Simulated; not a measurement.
`C[N](C)[Zn][NH2]` + `[SiH3]S` → `[NH2][ZnH]` + `CN(C)[SiH2]S`  (redistribution)

Computed with an electronic-structure code on PBE0-D4/def2-TZVP structures; ΔE is electronic, products minus reactants. CCSD(T)/CBS is the MP2 limit (def2-TZVPP, def2-QZVPP) plus CCSD(T) − MP2 in def2-TZVPP, frozen cores. Functionals use def2-TZVPP. Scalar relativity is left out up to krypton. Each species was taken in one conformer, which may not be the lowest.

```json
{"level": "r2SCAN-D4", "ΔE (kJ/mol)": "-60.9", "difference from CCSD(T)/CBS": "-2.9"}
{"level": "ωB97X-V", "ΔE (kJ/mol)": "-61.1", "difference from CCSD(T)/CBS": "-3.1"}
{"level": "ωB97M-V", "ΔE (kJ/mol)": "-66.6", "difference from CCSD(T)/CBS": "-8.6"}
{"level": "B2PLYP", "ΔE (kJ/mol)": "-56.4", "difference from CCSD(T)/CBS": "1.6"}
{"level": "r2SCAN", "ΔE (kJ/mol)": "-59.2", "difference from CCSD(T)/CBS": "-1.2"}
{"level": "HF/def2-TZVPP", "ΔE (kJ/mol)": "-64.5", "difference from CCSD(T)/CBS": "-6.5"}
{"level": "MP2/def2-TZVPP", "ΔE (kJ/mol)": "-57.7", "difference from CCSD(T)/CBS": "0.3"}
{"level": "MP2/def2-QZVPP", "ΔE (kJ/mol)": "-57.5", "difference from CCSD(T)/CBS": "0.5"}
{"level": "MP2/CBS(def2)", "ΔE (kJ/mol)": "-57.9", "difference from CCSD(T)/CBS": "0.1"}
{"level": "CCSD/CBS(def2)", "ΔE (kJ/mol)": "-58.5", "difference from CCSD(T)/CBS": "-0.5"}
{"level": "CCSD(T)/CBS", "ΔE (kJ/mol)": "-58.0", "difference from CCSD(T)/CBS": "0"}
```

Largest T1 diagnostic among the species: 0.016.

From PBE to PBE0 (25 % exact exchange), in def2-TZVPP and without D4, ΔE moves by −4.8 kJ/mol. The D4 term adds −8.5 kJ/mol with B3LYP and −4.9 kJ/mol with PBE0; it sums over pairs of atoms, weighted by their polarisabilities, and B3LYP, whose exchange is more repulsive, gets the larger term.

CCSD(T)/CBS has its own doubt, a few kJ/mol, so smaller differences from it don't rank the levels.

B3LYP here is the variant with VWN-RPA as its local correlation; programs differ in this.

Wall-clock times of runs on species here (5 to 14 atoms): PBE0-D4/def2-TZVPP single point (4 runs), 1.3 to 6.5 s each; B97M-V/def2-TZVPP single point (3 runs), 3.5 to 18 s each; wB97X-V/def2-TZVPP single point (4 runs), 3.3 to 17 s each; MP2/def2-QZVPP single point (2 runs), 5.5 to 34 s each; PBE0-D4/def2-TZVP relaxation (4 runs), 7.5 to 69 s each; CCSD(T)/def2-TZVPP single point (2 runs), 8 s to 14 min each. They ran on 2 to 4 threads of Arm Neoverse V1 or Arm Neoverse V2 (where recorded). Some hosts were shared, and the program was a development build.
